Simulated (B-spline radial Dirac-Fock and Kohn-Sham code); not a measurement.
Ra¹⁸⁺: scattering cross sections and density moments

System: the Ra¹⁸⁺ ion, 1s2 2s2 2p6 3s2 3p6 3d10 4s2 4p6 4d10 4f14 5s2 5p6 5d2.

The run's input, task.json:

```json
{"items": [{
  "Z": 88,
  "q": 18,
  "cfg": [[1, 0, 2], [2, 0, 2], [2, 1, 6], [3, 0, 2], [3, 1, 6], [3, 2, 10], [4, 0, 2], [4, 1, 6], [4, 2, 10], [4, 3, 14], [5, 0, 2], [5, 1, 6], [5, 2, 2]],
  "A": 226,
  "rrms": 5.7211,
  "do": ["scatter"],
  "s": [0.0, 0.05, 0.1, 0.15, 0.2, 0.25, 0.3, 0.35, 0.4, 0.45, 0.5, 0.6, 0.7, 0.8, 0.9, 1.0, 1.1, 1.2, 1.4, 1.6, 1.8, 2.0, 2.5, 3.0, 3.5, 4.0, 5.0, 6.0],
  "pz": [0, 0.1, 0.15, 0.21, 0.32, 0.46, 0.68, 0.99, 1.5, 2.1, 3.1, 4.6, 6.7, 9.9, 14.0, 21.0, 31.0, 46.0, 67.0, 98.0, 140.0],
  "hv_scatter": [1000, 5000, 20000, 30000, 50000, 200000, 500000, 1000000]
}]}
```

Command: `python xray_run.py task.json out`

Model: configuration-average Dirac-Fock orbitals. Program: an atomic code on a B-spline grid.

* Sum of ⟨r⟩: 23.01 bohr
* Sum of ⟨r²⟩: 12.51 bohr²
* Sum of ⟨1/r⟩: 713.14 per bohr
* Langevin diamagnetic susceptibility: -9.91 × 10⁻⁶ cm³/mol
* Lamb shielding (α²/3)Σ⟨1/r⟩: 12660 ppm

Coherent scattering is the Thomson cross section weighted by f₀², without anomalous dispersion; incoherent scattering is Klein-Nishina weighted by S. The Lamb formula is the non-relativistic shielding expression. Electron correlation is left out. A dash stands where the photon energy is too low for the impulse approximation behind that column.

| hν (keV) | coherent (b) | incoherent (b) | incoherent per electron (b) |
| --- | --- | --- | --- |
| 1 | 3232 | – | – |
| 5 | 2695 | 3.238 | 0.0463 |
| 20 | 913.9 | 15.24 | 0.218 |
| 30 | 543.6 | 19.79 | 0.283 |
| 50 | 263.8 | 24.72 | 0.353 |
| 200 | 25.82 | 25.64 | 0.366 |
| 500 | 4.774 | 19.56 | 0.279 |
| 1000 | 1.257 | 14.58 | 0.208 |

Incoherent scattering overtakes coherent scattering between 200 and 500 keV.

Values without a named source are computed, but for edge energies of neutral atoms, which are taken from tables.
